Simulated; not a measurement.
Reactions of `O[SiH](F)CF`.

Program: an electronic-structure code. Geometries: PBE0-D4/def2-TZVP. ΔE: electronic, gas phase. CCSD(T)/CBS is the MP2 limit (def2-TZVPP, def2-QZVPP) plus CCSD(T) − MP2 in def2-TZVPP, frozen cores. This one scheme is used for every species. Functionals use def2-TZVPP. B3LYP here is the variant with VWN-RPA as its local correlation; programs differ in this. Triplets are unrestricted, without spin–orbit coupling. For Ga, Se outer-core shells are correlated without core-valence functions, which leaves a few kJ/mol of doubt a bond. Scalar relativity is left out up to krypton. One conformer a species, not always the lowest.

```
                                                                     reaction  ωB97X-V (kJ/mol)  B3LYP-D4 (kJ/mol)
                                    `O[SiH](F)CF` + CH₄ → `C[SiH](O)CF` + H–F               157                159
                                   `O[SiH](F)CF` + HCl → `O[SiH](F)CCl` + H–F               -35                -36
                                   `O[SiH](F)CF` + HCl → `O[SiH](Cl)CF` + H–F                47                 47
    `O[SiH](F)CF` + `CC(C)N(C)[SiH2]Cl` → `CN([SiH2]Cl)[SiH](O)F` + `CC(C)CF`              -120               -118
                             `O[SiH](F)CF` → `[CH2]` (triplet) + `O[SiH](F)F`               225                207
                               `O[SiH](F)CF` + H₂Se → `O[SiH](F)[SeH]` + `CF`               -79                -81
`O[SiH](F)CF` + `[SiH3]C[SiH2][GaH2]` → `O[SiH]([GaH2])CF` + `F[SiH2]C[SiH3]`                26                 28
                          `O[SiH](F)CF` + `[AlH3]` → `O[SiH]([AlH2])CF` + H–F               175                173
                        `O[SiH](F)CF` + `N[SiH3]` → `O[SiH](F)N[SiH3]` + `CF`               -97                -99
                                    `O[SiH](F)CF` + H₂S → `O[SiH](F)CS` + H–F               -48                -49
```

Question: Give the CCSD(T)/CBS values in the same order. (Best estimate.)

Answer: the program gave: 153, -48, 44, -125, 201, -84, 32, 169, -102, -64 kJ/mol.

Largest T1 diagnostic: 0.013, for `O[SiH]([GaH2])CF`.

Wall-clock times of runs on species here (2 to 19 atoms): PBE0-D4/def2-TZVPP single point (24 runs), 0.15 to 6.5 s each on 2 to 4 threads, plus one NVIDIA H100 GPU for 2 of the runs; wB97X-V/def2-TZVPP single point (24 runs), 0.4 to 14 s each on 2 to 4 threads, plus one NVIDIA H100 GPU for 2 of the runs; PBE0-D4/def2-TZVP relaxation (24 runs), 0.6 s to 2.4 min each on 2 to 4 threads, plus one NVIDIA H100 GPU for 2 of the runs; PBE0-D4/def2-TZVP vibrational analysis (18 runs), 1.2 s to 4.1 min each on 2 to 4 threads. They ran on various AMD EPYC, Arm Neoverse and Intel Xeon processors (where recorded). Some hosts and some GPUs were shared, so the times are rough. The program was a development build.
